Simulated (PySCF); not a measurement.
Isomers of C5H8O4Si, one GFN2-xTB conformer each. Single-point energies are computed at PBE0/pcSseg-1 (PySCF, gas phase, no added dispersion term), electronic only.

```csv
SMILES,GFN2-xTB relative energy (kJ/mol)
CO/C=C(\OC=O)C(=O)[SiH3],329.0
C=CCOC(=O)C(=O)O[SiH3],137.2
O=CO/C=C/[C@H]1CO[SiH2]O1,3.0
CO[SiH](C#CC(=O)O)OC,139.3
O=C(O)C[SiH2][C@H]1OCC1=O,282.6
C=C[C@@H]1OC(=O)O[C@H]1O[SiH3],19.3
CO/C=C(/OC=O)C(=O)[SiH3],338.5
O=CO/C=C\[C@H]1CO[SiH2]O1,3.4
C=C[C@@H]1O[SiH2]O[C@@H](C=O)O1,68.0
CC(=O)O[SiH2]OC(C)=C=O,0.0
```

Conformers: `[CH3:1][O:2]/[CH:3]=[C:4](\[O:5][CH:6]=[O:7])[C:8](=[O:9])[SiH3:10]` with C1–O2–C3–C4 -174°, C3–C4–O5–C6 53°, C4–O5–C6–O7 2°, C3–C4–C8–O9 3°; `[CH2:1]=[CH:2][CH2:3][O:4][C:5](=[O:6])[C:7](=[O:8])[O:9][SiH3:10]` with C1–C2–C3–O4 -126°, C2–C3–O4–C5 79°, C3–O4–C5–O6 3°, O4–C5–C7–O8 0°, C5–C7–O9–Si10 -179°; `[O:1]=[CH:2][O:3]/[CH:4]=[CH:5]/[C@H:6]1[CH2:7][O:8][SiH2:9][O:10]1` with O1–C2–O3–C4 0°, C2–O3–C4–C5 180°, C4–C5–C6–C7 120°, C5–C6–C7–O8 97°, C6–C7–O8–Si9 18°, C7–O8–Si9–O10 -6°, O8–Si9–O10–C6 -9°; `[CH3:1][O:2][SiH:3]([C:4]#[C:5][C:6](=[O:7])[OH:8])[O:9][CH3:10]` with C1–O2–Si3–C4 -60°, C5–C6–O8–H 180°, O2–Si3–O9–C10 175°; `[O:1]=[C:2]([OH:3])[CH2:4][SiH2:5][C@H:6]1[O:7][CH2:8][C:9]1=[O:10]` with O1–C2–O3–H -1°, O1–C2–C4–Si5 -94°, C2–C4–Si5–C6 -177°, C4–Si5–C6–O7 63°; `[CH2:1]=[CH:2][C@@H:3]1[O:4][C:5](=[O:6])[O:7][C@H:8]1[O:9][SiH3:10]` with C1–C2–C3–O4 6°, O7–C8–O9–Si10 15°, C2–C3–O4–C5 -109°, C3–O4–C5–O6 176°, O4–C5–O7–C8 -7°, C5–O7–C8–O9 -107°; `[CH3:1][O:2]/[CH:3]=[C:4](/[O:5][CH:6]=[O:7])[C:8](=[O:9])[SiH3:10]` with C1–O2–C3–C4 -178°, C3–C4–O5–C6 -14°, C4–O5–C6–O7 2°, C3–C4–C8–O9 -1°; `[O:1]=[CH:2][O:3]/[CH:4]=[CH:5]\[C@H:6]1[CH2:7][O:8][SiH2:9][O:10]1` with O1–C2–O3–C4 0°, C2–O3–C4–C5 179°, C4–C5–C6–C7 99°, C5–C6–C7–O8 99°, C6–C7–O8–Si9 16°, C7–O8–Si9–O10 -6°, O8–Si9–O10–C6 -8°; `[CH2:1]=[CH:2][C@@H:3]1[O:4][SiH2:5][O:6][C@@H:7]([CH:8]=[O:9])[O:10]1` with C1–C2–C3–O4 -3°, O6–C7–C8–O9 158°, C2–C3–O4–Si5 -110°, C3–O4–Si5–O6 -32°, O4–Si5–O6–C7 5°, Si5–O6–C7–C8 -88°; `[CH3:1][C:2](=[O:3])[O:4][SiH2:5][O:6][C:7]([CH3:8])=[C:9]=[O:10]` with C1–C2–O4–Si5 179°, C2–O4–Si5–O6 -179°, O4–Si5–O6–C7 180°, Si5–O6–C7–C8 -10°.

**Question.** What does PBE0/pcSseg-1 give for the same structures?

**Answer.** 
```tsv
SMILES	PBE0/pcSseg-1 E (Eh)	PBE0/pcSseg-1 (kJ/mol)	GFN2-xTB (kJ/mol)	point group
CC(=O)O[SiH2]OC(C)=C=O	-785.03522	0.0	0.0	C1
O=CO/C=C/[C@H]1CO[SiH2]O1	-785.03347	4.6	3.0	C1
O=CO/C=C\[C@H]1CO[SiH2]O1	-785.03288	6.1	3.4	C1
C=C[C@@H]1OC(=O)O[C@H]1O[SiH3]	-785.01700	47.8	19.3	C1
CO[SiH](C#CC(=O)O)OC	-785.01564	51.4	139.3	C1
C=CCOC(=O)C(=O)O[SiH3]	-785.01287	58.7	137.2	C1
C=C[C@@H]1O[SiH2]O[C@@H](C=O)O1	-785.01233	60.1	68.0	C1
O=C(O)C[SiH2][C@H]1OCC1=O	-784.98506	131.7	282.6	C1
CO/C=C(\OC=O)C(=O)[SiH3]	-784.94633	233.4	329.0	C1
CO/C=C(/OC=O)C(=O)[SiH3]	-784.93908	252.4	338.5	C1
```

Both levels put the same isomer lowest; measured from each level's own lowest isomer, the values differ by up to 150.9 kJ/mol (O=C(O)C[SiH2][C@H]1OCC1=O: 282.6 against 131.7). As drawn, the lowest has cumulated double bonds and an Si–O bond, which the highest lacks; the highest has an Si–C bond, which the lowest lacks. Neighbours about 10 kJ/mol apart or less (CC(=O)O[SiH2]OC(C)=C=O and O=CO/C=C/[C@H]1CO[SiH2]O1; O=CO/C=C/[C@H]1CO[SiH2]O1 and O=CO/C=C\[C@H]1CO[SiH2]O1; C=C[C@@H]1OC(=O)O[C@H]1O[SiH3] and CO[SiH](C#CC(=O)O)OC; CO[SiH](C#CC(=O)O)OC and C=CCOC(=O)C(=O)O[SiH3]; others) can change places with a better method, another conformer or zero-point energy. O=CO/C=C/[C@H]1CO[SiH2]O1 and O=CO/C=C\[C@H]1CO[SiH2]O1 are stereoisomers, 1.5 kJ/mol apart in the conformers taken. CO/C=C(\OC=O)C(=O)[SiH3] and CO/C=C(/OC=O)C(=O)[SiH3] are stereoisomers, 19.0 kJ/mol apart in the conformers taken.

**Question.** Which frontier levels, dipoles and rotational constants go with these structures?

**Answer.** 
| SMILES | HOMO (eV, PBE0/pcSseg-1) | LUMO (eV) | dipole (D) | A, B, C (MHz) |
| --- | --- | --- | --- | --- |
| CC(=O)O[SiH2]OC(C)=C=O | -6.19 | -1.48 | 0.67 | 3005, 469.7, 411.0 |
| O=CO/C=C/[C@H]1CO[SiH2]O1 | -7.51 | -0.69 | 1.26 | 3925, 430.3, 421.6 |
| O=CO/C=C\[C@H]1CO[SiH2]O1 | -7.47 | -0.73 | 1.42 | 4265, 461.7, 447.2 |
| C=C[C@@H]1OC(=O)O[C@H]1O[SiH3] | -8.25 | -0.34 | 3.90 | 1914, 905.3, 690.1 |
| CO[SiH](C#CC(=O)O)OC | -8.33 | -1.73 | 1.53 | 1572, 548.7, 420.9 |
| C=CCOC(=O)C(=O)O[SiH3] | -7.80 | -1.71 | 0.50 | 3207, 498.2, 461.3 |
| C=C[C@@H]1O[SiH2]O[C@@H](C=O)O1 | -7.52 | -1.45 | 1.74 | 1716, 1071, 788.5 |
| O=C(O)C[SiH2][C@H]1OCC1=O | -7.56 | -1.18 | 2.18 | 2903, 509.9, 479.5 |
| CO/C=C(\OC=O)C(=O)[SiH3] | -6.97 | -1.83 | 2.84 | 1789, 764.6, 573.5 |
| CO/C=C(/OC=O)C(=O)[SiH3] | -6.74 | -1.81 | 2.50 | 1306, 899.6, 539.6 |

**Question.** As an exercise, what shares would exp(−E/RT) give at 2000 K from these electronic energies alone (no entropy, no degeneracies)?

**Answer.** RT = 16.629 kJ/mol: CC(=O)O[SiH2]OC(C)=C=O 38.3 %, O=CO/C=C/[C@H]1CO[SiH2]O1 29.1 %, O=CO/C=C\[C@H]1CO[SiH2]O1 26.5 %, C=C[C@@H]1OC(=O)O[C@H]1O[SiH3] 2.2 %, CO[SiH](C#CC(=O)O)OC 1.7 %, C=CCOC(=O)C(=O)O[SiH3] 1.1 %, C=C[C@@H]1O[SiH2]O[C@@H](C=O)O1 1.0 %, O=C(O)C[SiH2][C@H]1OCC1=O under 0.1 %, CO/C=C(\OC=O)C(=O)[SiH3] under 0.1 %, CO/C=C(/OC=O)C(=O)[SiH3] under 0.1 %.

Cost: 10 timed runs behind this (PBE0/pcSseg-1 NMR shielding; inputs of 18 atoms) took 42 s to 3 min of wall time each (median 66 s), on one thread of various Arm Neoverse and Intel Xeon processors (where recorded). Some hosts were shared with other jobs.
